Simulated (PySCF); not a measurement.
# Levels of Pa⁶⁰⁺ from EOM-EA-GCCSD

Reference: closed-shell Pa⁶¹⁺, [Ar] 3d10 4s2; one electron is added. Calculated with PySCF 2.14, two-component X2C-1e with screened spin-orbit coupling, an uncontracted even-tempered set (18 s from 4.7 bohr⁻², ratio 2.6; 15 p from 6.1 bohr⁻², ratio 2.6; 10 d from 6.1 bohr⁻², ratio 2.6; 6 f from 6.3 bohr⁻², ratio 2.8); frozen [Ar]; the 90 highest virtual spinors dropped; of the others 68 kept and the rest restored at second order. No Breit or QED terms. Binding energies in eV.

```json
{"level": "4p1/2", "Koopmans": "4161.8", "second order": "4163.3", "EOM-CCSD": "4163.0"}
{"level": "4p3/2", "Koopmans": "3862.4", "second order": "3864.4", "EOM-CCSD": "3864.4"}
```

For comparison, the ionisation energy of Pa⁶⁰⁺ is 4161 ± 10 eV (theoretical estimate listed by NIST; NIST Atomic Spectra Database, ionization energies).

The PySCF run behind this took 12 s of wall time on one thread of Arm Neoverse V2. The host was shared, so the time is rough. Work shared with other runs, such as the integrals, isn't counted.
